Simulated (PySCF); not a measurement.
Magnetic shielding above rings: a mixed set.

NICS is the negative of the GIAO shielding at a point without a nucleus: at the ring centre (0) and 1 Å above and below it (1); zz is the component along the ring normal. Level: GIAO PBE0/pcSseg-1 (PySCF, non-relativistic, gas phase) on the GFN2-xTB geometries, one conformer each. Atom numbers follow the mapped SMILES.

Question: Order these rings by mean NICS(1)zz, lowest (most negative) first (ppm).
A. ring C1–C2–C3–C4–C8–C9 in `[cH:1]1[cH:2][cH:3][c:4]2[cH-:5][cH:6][cH:7][c:8]2[cH:9]1` (charge -1)
B. ring C6–C7–C8–C9–S10 in `[CH3:1][C:2](=[O:3])[C:4]#[C:5][c:6]1[cH:7][cH:8][cH:9][s:10]1`
C. ring C4–C5–C6–C9–Si10 in `[CH3:1][S@@:2](=[O:3])[C@H:4]1[CH2:5][C@H:6]([CH:7]=[O:8])[CH2:9][SiH2:10]1`
D. ring S2–C4–C5–C6–C9–C10 in `[O:1]=[S:2]1(=[O:3])[CH2:4][CH2:5][CH:6]([NH:7][SiH3:8])[CH2:9][CH2:10]1`
E. ring C3–C4–C5–C6–C7–C8–C9 in `[CH:1]#[C:2][c:3]1[cH:4][cH:5][cH:6][cH:7][cH:8][cH+:9]1` (charge +1)
F. ring C3–C4–C5–C7 in `[CH3:1][O:2][C@H:3]1[CH2:4][C:5]([CH3:6])=[C:7]1[C:8]([NH2:9])=[O:10]`
G. ring C1–C2–C3 in `[CH2:1]1[CH2:2][CH:3]1[O:4][CH:5]1[CH2:6][SiH2:7][CH2:8]1`

Answer: A (-27.7), B (-25.6), E (-22.1), G (-20.3), C (-4.1), F (0.9), D (2.4).

| SMILES | ring | NICS(0) | NICS(1) | NICS(1)zz | HOMA | rms pucker (Å) | ring atoms with four or more neighbours |
| --- | --- | --- | --- | --- | --- | --- | --- |
| c1ccc2[cH-]ccc2c1 | 6-membered carbocycle; formal bonds all aromatic | -9.3 | -11.0 | -27.7 | 0.81 | 0.00 | 0 |
| CC(=O)C#Cc1cccs1 | 5-membered ring with S; formal bonds all aromatic | -12.5 | -11.2 | -25.6 | 0.82 | 0.00 | 0 |
| C#Cc1ccccc[cH+]1 | 7-membered carbocycle; formal bonds all aromatic | -4.7 | -8.7 | -22.1 | 0.96 | 0.00 | 0 |
| C1CC1OC1C[SiH2]C1 | 3-membered carbocycle; formal bonds all single | -39.6 | -8.4 | -20.3 | – | 0.00 | 3 |
| C[S@@](=O)[C@H]1C[C@H](C=O)C[SiH2]1 | 5-membered ring with Si; formal bonds all single | -5.6 | -4.1 | -4.1 | – | 0.20 | 5 |
| CO[C@H]1CC(C)=C1C(N)=O | 4-membered carbocycle; formal bonds 1 double, 3 single | -1.6 | -3.3 | 0.9 | – | 0.02 | 2 |
| O=S1(=O)CCC(N[SiH3])CC1 | 6-membered ring with S; formal bonds all single | -3.0 | -2.5 | 2.4 | – | 0.27 | 6 |

NICS(0) gives another order. The isotropic NICS(1) gives another order. HOMA uses Krygowski's 1993 parameters; it is left out where a ring has a four-coordinate atom, a triple bond, no multiple bond or a kind of bond without parameters. NICS(1) and NICS(1)zz are means over the two faces.

Time and hardware: 7 timed runs behind this (PBE0/pcSseg-1 NMR shielding; inputs of 16 to 23 atoms) took 27 s to 1.9 min of wall time each (median 41 s), on one thread of various Arm Neoverse and Intel Xeon processors (where recorded). Some hosts were shared with other jobs.
